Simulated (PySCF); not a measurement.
Choosing a molecule for a target property.

All species are isolated and taken at one optimised geometry, non-relativistic unless stated. Electronic properties by PySCF.

Dipoles, sizes and rotational constants follow the conformer. The torsions of the flexible species, by atom-mapped SMILES:
- `[CH3:1][O:2][CH2:3][SiH2:4][SiH2:5][CH:6]1[CH2:7][CH2:8]1`: C1–O2–C3–Si4 179°, O2–C3–Si4–Si5 42°, C3–Si4–Si5–C6 55°, Si4–Si5–C6–C7 -152°
- `[CH:1]#[C:2][Si@@:3]([CH3:4])([CH2:5][SiH3:6])[CH2:7][SiH2:8][F:9]`: C2–Si3–C5–Si6 180°, C2–Si3–C7–Si8 -60°, Si3–C7–Si8–F9 -61°
- `[NH2:1][C:2](=[O:3])[Si@@H:4]1[CH2:5][C@H:6]([CH2:7][SiH3:8])[O:9]1`: N1–C2–Si4–C5 75°, C5–C6–C7–Si8 71°, H–N1–C2–O3 -5°, H–N1–C2–O3 -171°
- `[CH:1]#[C:2][CH2:3][n:4]1[cH:5][p:6][c:7]([SiH3:8])[c:9]1[CH3:10]`: C2–C3–N4–C5 103°
- `[CH3:1][C:2]#[C:3][C@@H:4]1[CH2:5][C@@H:6]([S@@:7]([CH3:8])=[O:9])[S:10]1`: C5–C6–S7–C8 177°
- `[CH2:1]=[CH:2][CH2:3][CH2:4][Si:5]1([F:6])[CH2:7][SiH2:8][CH2:9]1`: C1–C2–C3–C4 -120°, C2–C3–C4–Si5 -177°, C3–C4–Si5–F6 59°

The conformers of `CCC1=C(F)N(C)CC1` and `C[C@@H]1CC[C@@H](C(=O)F)C1` aren't listed.

(1) Wanted: HOMO–LUMO gap between 8 eV and 8.3 eV (PBE0/pcSseg-1) and HOMO energy below -7.2 eV (PBE0/pcSseg-1), at GFN2-xTB geometries. Which candidate meets both?
A. `C[C@@H]1CC[C@@H](C(=O)F)C1`
B. `[SiH3]N=P12C=CC(C=C1)C=C2`
C. `COC[SiH2][SiH2]C1CC1`
D. `CCC1=C(F)N(C)CC1`
E. `C([SiH3])[Si@@](C#C)(C)C[SiH2]F`
F. `C#CN=C=S`
G. `NC(=O)[Si@@H]1C[C@H](C[SiH3])O1`

(2) Wanted: smallest rotational constant above 0.6 GHz (GFN2-xTB) and dipole moment below 1.8 D (PBE0/pcSseg-1), at GFN2-xTB geometries. Which candidate meets both?
A. `C=CCC[Si]1(F)C[SiH2]C1`
B. `CC#C[C@@H]1C[C@@H]([S@@](C)=O)S1`
C. `C#CCN1C=PC([SiH3])=C1C`
D. `C#CN=C=S`
E. `COC[SiH2][SiH2]C1CC1`

Results:

(1) E. Computed values:
```csv
species,HOMO–LUMO gap,HOMO energy
[SiH3]N=P12C=CC(C=C1)C=C2,5.46 eV,-6.72 eV
C#CN=C=S,5.89 eV,-7.38 eV
NC(=O)[Si@@H]1C[C@H](C[SiH3])O1,6.22 eV,-7.00 eV
CCC1=C(F)N(C)CC1,6.54 eV,-5.30 eV
COC[SiH2][SiH2]C1CC1,7.88 eV,-7.54 eV
C([SiH3])[Si@@](C#C)(C)C[SiH2]F,8.15 eV,-8.02 eV
C[C@@H]1CC[C@@H](C(=O)F)C1,8.44 eV,-8.79 eV
```

(2) D. Computed values:
```
                         species  smallest rotational constant  dipole moment
CC#C[C@@H]1C[C@@H]([S@@](C)=O)S1                     0.393 GHz         3.12 D
          C=CCC[Si]1(F)C[SiH2]C1                     0.477 GHz         1.63 D
          C#CCN1C=PC([SiH3])=C1C                     0.534 GHz         4.19 D
            COC[SiH2][SiH2]C1CC1                     0.700 GHz         1.93 D
                        C#CN=C=S                     1.550 GHz         1.24 D
```

Timing: 10 timed runs behind this (PBE0/pcSseg-1 NMR shielding; inputs of 6 to 22 atoms) took 5.4 s to 3.9 min of wall time each (median 1.7 min), on one thread of various AMD EPYC, Arm Neoverse and Intel Xeon processors (where recorded). Some hosts were shared, so the times are rough.
